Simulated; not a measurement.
An input meant for Ag(CO)(SH) (CHAgOS) (charge 0, singlet).

```yaml
crystal:
  periodic: [false, false, false]
  atoms:
    - {symbol: Ag, position_ang: [0.432550, 0.192031, -0.130884]}
    - {symbol: C, position_ang: [0.207931, 0.159615, 3.709156]}
    - {symbol: O, position_ang: [0.057786, 0.129918, 5.828354]}
    - {symbol: S, position_ang: [0.792710, 0.276042, -4.491326]}
    - {symbol: H, position_ang: [-1.490977, -0.757607, -4.915280]}
basis:
  gaussian: {orbitals: def2-mTZVPP}
hamiltonian: {xc: {name: wPBEh}}
scf: {lower_state_search: off}
output: {forces: true}
```

```sh
$ dft run in.yaml --threads 4 --pin off --events-out ev --progress --plain --max-ram 3916MiB
```

Output, abridged:

```
Functional definition: wPBEh
1062 factors; integrals over basis functions are off by at most 4.9e-4 eV
88 factors; integrals over basis functions are off by at most 2.1e-5 eV
mean field evaluation 1: about -17880.2152 eV, gradient 9.9e1 eV
mean field evaluation 2: about -17519.8530 eV, gradient 2.6e2 eV
mean field evaluation 4: about -17713.8196 eV, gradient 1.2e2 eV
mean field evaluation 8: about -17903.6510 eV, gradient 4.9e1 eV
mean field evaluation 16: about -17912.2393 eV, gradient 2.5e-4 eV
mean field -17912.23934107 eV, -658.2626544324 hartree, gradient 4.3e-6 eV, S^2 0.000000; 0 other end points of the search recorded, 0 dependent functions left out
reference -17912.23938886 eV, -658.2626561888 hartree; 25, 25 occupied and 83, 83 virtual orbitals, 1062 factors
Total energy: -17912.23938886 eV, -658.2626561888 hartree
Atom 0 at     0.432550     0.192031    -0.130884 Å, force     0.033527     0.004367    -0.599068 eV/Å
Atom 1 at     0.207931     0.159615     3.709156 Å, force    -0.537898    -0.105449     7.643905 eV/Å
Atom 2 at     0.057786     0.129918     5.828354 Å, force     0.544068     0.106895    -7.718598 eV/Å
Atom 3 at     0.792710     0.276042    -4.491326 Å, force    -2.461272    -1.102409     0.194184 eV/Å
Atom 4 at    -1.490977    -0.757607    -4.915280 Å, force     2.421575     1.096596     0.479578 eV/Å
Dipole moment:    -0.079881    -0.030102     0.323193 e Å
Checks for a lower state left out: stability, starts, cluster_reference, orbital_swaps, neighbouring_geometries, increment
```

Problem. What is wrong with this run?

Solution. The coordinates are in bohr but typed as ångström. The run converged. The result belongs to that input, not to the species as meant.

The run behind this (5 atoms in its input) took 1.4 s of wall time on 4 threads of Arm Neoverse V2. The host was shared, and the program was a development build.
